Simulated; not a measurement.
Species: No III. Configuration: [Rn] 5f14.

Calculated with a radial shooting solver on a logarithmic mesh with Libxc functionals: Dirac Kohn-Sham, PBE, spin-unpolarised, spherical densities, finite nucleus; Fermi nuclear charge, rms radius 5.9 fm (estimated from 0.836 A^(1/3) + 0.57 fm).

Energy parts (eV):
total: -1000263.01
kinetic: 1306394.74
electron-nucleus: -2657090.45
Hartree: 366296.35
exchange-correlation: -15863.65

Orbitals (lengths in bohr, moments of r in powers of bohr; r(90%) holds 90 % of the orbital's charge):
| orbital | occ. | eigenvalue (eV) | r(90%) | <r^2> |
|---|---|---|---|---|
| 1s1/2 | 2 | -149482.6 | 0.0218 | 0.0001930 |
| 2s1/2 | 2 | -29090.22 | 0.0764 | 0.002789 |
| 2p1/2 | 2 | -28204.28 | 0.0654 | 0.001866 |
| 2p3/2 | 4 | -21718.22 | 0.0810 | 0.003019 |
| 3s1/2 | 2 | -7583.122 | 0.186 | 0.01816 |
| 3p1/2 | 2 | -7165.653 | 0.178 | 0.01609 |
| 3p3/2 | 4 | -5631.420 | 0.207 | 0.02209 |
| 3d3/2 | 4 | -4975.366 | 0.184 | 0.01635 |
| 3d5/2 | 6 | -4685.323 | 0.191 | 0.01792 |
| 4s1/2 | 2 | -2050.032 | 0.387 | 0.08252 |
| 4p1/2 | 2 | -1853.444 | 0.387 | 0.08109 |
| 4p3/2 | 4 | -1433.282 | 0.441 | 0.1064 |
| 4d3/2 | 4 | -1123.717 | 0.442 | 0.1031 |
| 4d5/2 | 6 | -1050.019 | 0.457 | 0.1107 |
| 4f5/2 | 6 | -642.0818 | 0.448 | 0.09900 |
| 4f7/2 | 8 | -621.3677 | 0.455 | 0.1025 |
| 5s1/2 | 2 | -484.1302 | 0.770 | 0.3341 |
| 5p1/2 | 2 | -401.6579 | 0.797 | 0.3541 |
| 5p3/2 | 4 | -291.0877 | 0.915 | 0.4657 |
| 5d3/2 | 4 | -170.5698 | 1.02 | 0.5582 |
| 5d5/2 | 6 | -154.3549 | 1.06 | 0.6040 |
| 6s1/2 | 2 | -78.3865 | 1.72 | 1.637 |
| 6p1/2 | 2 | -53.7358 | 1.95 | 2.042 |
| 6p3/2 | 4 | -37.1464 | 2.38 | 3.016 |
| 5f5/2 | 6 | -22.0196 | 1.66 | 1.308 |
| 5f7/2 | 8 | -19.6774 | 1.74 | 1.428 |

The highest occupied level is 5f7/2 at -19.677 eV. The electron density at the nucleus is 1.449e+07 e/bohr^3. The density falls to 0.001 e/bohr^3 at r = 3.46 bohr.

Cost: the calculation behind this took 0.25 s (wall time) on one thread (processor not recorded).
